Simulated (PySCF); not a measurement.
From one molecule to another.

First species: C5H7FO.
SMILES: `CC1=C[C@H](F)CO1`

Second species: C₅H₁₁As.
SMILES: `C=C(C)C[AsH]C`

Levels: wB97X-D/def2-SVPD for dipole moment, HOMO energy, LUMO energy, HOMO–LUMO gap, static isotropic polarisability and electronic spatial extent ⟨r²⟩ about the centre of nuclear charge; TDDFT wB97X-D/def2-SVPD for lowest singlet excitation; TDA wB97X-D/def2-SVPD for lowest triplet excitation (Tamm–Dancoff); ΔSCF wB97X-D/def2-SVPD for vertical ionisation energy; PBE0-D3(BJ)/def2-SVP for rotational constant A and rotational constant C. Geometries: PBE0-D3(BJ)/def2-SVP. Each structure is a single optimised conformer of the isolated species, non-relativistic unless stated. Electronic properties by PySCF.

The conformers computed, where there is a choice (atom-mapped SMILES and torsion angles):
- `[CH2:1]=[C:2]([CH3:3])[CH2:4][AsH:5][CH3:6]`: C1–C2–C4–As5 104°, C2–C4–As5–C6 -76°

```tsv
property	column X	column Y
dipole moment	0.56 D	1.96 D
HOMO energy	-8.39 eV	-8.59 eV
LUMO energy	1.79 eV	2.02 eV
HOMO–LUMO gap	10.18 eV	10.61 eV
lowest singlet excitation	6.07 eV	6.37 eV
lowest triplet excitation (Tamm–Dancoff)	4.25 eV	4.26 eV
static isotropic polarisability	95.1 au	62.7 au
vertical ionisation energy	8.53 eV	8.84 eV
electronic spatial extent ⟨r²⟩ about the centre of nuclear charge	1055 bohr²	734 bohr²
rotational constant A	3.771 GHz	5.522 GHz
rotational constant C	1.200 GHz	1.704 GHz
```

Question: Which column belongs to which species?

Answer: Column X is the second species and column Y the first. The first has 14 atoms and 54 electrons, the second 17 and 74.

Question: How does each property change from the first species to the second?

Answer: dipole moment -1.40 D; HOMO energy +0.20 eV; LUMO energy -0.23 eV; HOMO–LUMO gap -0.43 eV; lowest singlet excitation -0.30 eV; lowest triplet excitation (Tamm–Dancoff) -0.01 eV; static isotropic polarisability +32.4 au; vertical ionisation energy -0.31 eV; electronic spatial extent ⟨r²⟩ about the centre of nuclear charge +321 bohr²; rotational constant A -1.751 GHz; rotational constant C -0.504 GHz.

On the first: S1 lies 4.24 eV below the HOMO–LUMO gap; its leading configuration is HOMO→LUMO, weight 0.92. A dipole of 1.96 D is allowed in C1, and pure rotational transitions are dipole-allowed.

On the second: S1 lies 4.11 eV below the HOMO–LUMO gap; its leading configuration is HOMO→LUMO, weight 0.86. The calculation is non-relativistic and has no spin–orbit coupling, an omission that weighs most on arsenic.

Wall-clock times with 14 to 17 atoms in the input: PBE0-D3(BJ)/def2-SVP geometry optimisation (2 runs), 61 to 71 s each; TDDFT wB97X-D/def2-SVPD (2 runs), 64 s to 1.9 min each. They ran on one thread (processor not recorded). This isn't a like-for-like benchmark.
